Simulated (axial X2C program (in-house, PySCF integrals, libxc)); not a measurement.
Potential curves of TsC⁺, two-component

Calculated with an axial X2C code built on PySCF integrals. Two-component (2c) means X2C with spin–orbit coupling and atomic mean-field two-electron Coulomb and Gaunt terms. Basis: Ts dyall-cv3z [14s16p11d8f1g], C dyall-v3z [7s6p2d1f] (cores contracted in-house); Gaussian nuclei, density fitting, unrestricted open shells. Masses: Ts 294 u (mass number), C 12.000 u.

State: Ω = 0 (closed shell). Energies in eV from the fragments at the same level (Ts+ + C). Fits are polynomials in 1 − R0/R over 0.85 to 1.23 times the lowest point R0.

| R (Å) | PBE0 |
| --- | --- |
| 1.9444 | -0.7918 |
| 2.0339 | -1.2762 |
| 2.1009 | -1.4833 |
| 2.1679 | -1.5893 |
| 2.2350 | -1.6168 |
| 2.3132 | -1.5731 |
| 2.3914 | -1.4689 |
| 2.4920 | -1.2732 |
| 2.6149 | -0.9753 |
| 2.7937 | -0.4896 |

The state is one determinant whose occupation by symmetry is held fixed; it was picked as the lowest of a PBE0 search that is not exhaustive. Closed shells are restricted here (equal orbitals for both partners); the stretched side of such a curve lies too high. Dissociation energies refer to the lowest single-determinant-based atoms at the same level and basis. A 2c atom that is not at its ground J level misses part of its spin–orbit lowering, and De is too large by that part (0.04 eV or less for light atoms). This holds for PBE0. Without a current term, density functionals place determinants with orbital angular momentum somewhat too high.

Problem. What are Re, ωe and De at the PBE0 level?

Solution. At PBE0, 2c: Re = 2.229 Å, ωe ≈ 570 cm⁻¹, De = 1.62 eV to Ts+ + C; Be follows as 0.294 cm⁻¹.

Time and hardware: the calculation behind this (2 atoms in its input) took 9.2 s of wall time on one thread of Arm Neoverse V1. The host was shared with other jobs.
